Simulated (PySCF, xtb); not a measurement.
Si(H)2(vinyl)(OMe) (C3H8OSi), SMILES C=C[SiH2]OC.

xtb with GFN2-xTB at its own geometry gives an orbital gap of 4.61 eV and a dipole moment of 1.11 D.

Coordinates come from a ωB97X-D3(BJ)/def2-SVP optimisation. The values are those of a single conformer.

Task: What does M06-2X/def2-TZVP (PySCF) give? (Estimate from the structure and the level; the computed values follow.)

Result: gap 9.61 eV (levels -9.05 and 0.56 eV), dipole 0.43 D.
